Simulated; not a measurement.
Values are calculated unless marked as measured or tabulated.
Md+, configuration [Rn] 5f12 6d1 7s1 (not the ground configuration). Level of theory: scalar-relativistic Kohn-Sham, PBE, spin-polarised, spherical densities, finite nucleus; open shells are filled with parallel spins first (spin-orbit coupling, left out, can overturn this in heavy ions); Fermi nuclear charge, rms radius 5.89 fm (estimated from 0.836 A^(1/3) + 0.57 fm) (a radial shooting solver on a logarithmic mesh with Libxc functionals).

Normalised radial functions P(r) = r R(r), r in bohr:

```
   r/bohr * 6p down, o 7s up (the largest magnitude, 0.893, reaches the edge; | marks zero, & curves that meet)
 0.002062                             *o
 0.002816                             *o
 0.003879                             |*o
 0.005299                             |&
 0.007297                             |o*
 0.009969                             |o *
  0.01373                             o   *
  0.01891                            o|    *
  0.02583                           o |    *
  0.03557                           o |   *
  0.04859                            o|*
  0.06692                         *   | o
  0.09142                      *      |  o
   0.1259                         *   |o
    0.172                          o  |    *
   0.2369                         o   |         *
   0.3236                             |o*
   0.4456                *            |     o
   0.6088                 *           |o
   0.8384                     o       |       *
    1.145                     o       |                         *
    1.577                             |  o                       *
    2.155                             |              o*
    2.968                             |     *            o
    4.054                             |*            o
    5.583                             *     o
    7.627                             * o
     10.5                             &
```

6p down: eigenvalue -34.730 eV, 4 radial nodes at r = 0.0524, 0.149, 0.337, 0.746 bohr, <r> = 1.55 bohr, 90 % of the charge inside 2.25 bohr. 7s up: eigenvalue -11.162 eV, 6 radial nodes at r = 0.0128, 0.0542, 0.140, 0.303, 0.632, 1.45 bohr, <r> = 3.28 bohr, 90 % of the charge inside 4.74 bohr.

The run behind this took 0.36 s of wall time on one thread (processor not recorded).
